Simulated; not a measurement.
`[F][Ga]([F])[NH][GaH2]` + `CN[SiH3]` → `C[N]([SiH3])[GaH2]` + `[NH2][Ga]([F])[F]` at 700 K and 1 bar (ligand exchange at a Ga–N bond).

Program: an electronic-structure code. Geometries: PBE0-D4/def2-TZVP. ΔE: electronic, gas phase. CCSD(T)/CBS is the MP2 limit (def2-TZVPP, def2-QZVPP) plus CCSD(T) − MP2 in def2-TZVPP, frozen cores. For Ga outer-core shells are correlated without core-valence functions, which leaves a few kJ/mol of doubt a bond. Scalar relativity is left out up to krypton. One conformer a species, not always the lowest.

```
                 species  CCSD(T)/CBS energy (Eh)  H − E (kJ/mol)  S (J/(mol·K))
`[F][Ga]([F])[NH][GaH2]`              -4104.09173           166.6          497.4
              `CN[SiH3]`               -386.04948           271.2          396.1
    `C[N]([SiH3])[GaH2]`              -2310.60002           302.8          484.8
     `[NH2][Ga]([F])[F]`              -2179.54122           134.6          403.9
```

H − E and S are ideal-gas, rigid-rotor, harmonic terms from PBE0-D4/def2-TZVP, for one conformer and one mirror image of each species. 1 Eh = 2625.50 kJ/mol, R = 8.31446 J/(mol·K).

By hand: ΔE, ΔH, ΔS and ΔG.

ΔE = (-2310.60002) + (-2179.54122) − (-4104.09173) − (-386.04948) = -0.00003 Eh = -0.1 kJ/mol. Δ(H − E) = 302.8 + 134.6 − 166.6 − 271.2 = -0.4, so ΔH = -0.5 kJ/mol. ΔS = 484.8 + 403.9 − 497.4 − 396.1 = -4.8 J/(mol·K). ΔG = -0.5 − 700 × (-4.8)/1000 = 2.9 kJ/mol.

By hand: the equilibrium constant, and the temperature at which ΔG would vanish if ΔH and ΔS stayed fixed.

log₁₀ K = −ΔG/(RT ln 10) = -0.2. ΔG = 0 at ΔH/ΔS = 104 K, though so small a ΔH makes that figure unsure.

TΔS isn't small against ΔH here. The sign of ΔG lies within the doubt. A doubt of 5 kJ/mol in ΔE shifts log₁₀ K by 0.4 here. Other conformers and mirror images would add mixing entropy, several J/(mol·K) or more a flexible species. These are equilibria of isolated gas molecules and say nothing of rates. Largest T1 diagnostic: 0.014 (customary marks: 0.02 for closed shells, 0.045 for open ones).

Wall times of runs on species here (6 to 12 atoms): PBE0-D4/def2-TZVPP single point (4 runs), 2.6 to 5.5 s each; MP2/def2-QZVPP single point (4 runs), 21 to 39 s each; PBE0-D4/def2-TZVP relaxation (4 runs), 24 to 33 s each; CCSD(T)/def2-TZVPP single point (4 runs), 53 s to 3.8 min each; PBE0-D4/def2-TZVP vibrational analysis (4 runs), 1.8 to 2.8 min each. They ran on 2 to 4 threads of Arm Neoverse V2 (where recorded). Some hosts were shared with other jobs. The program was a development build.
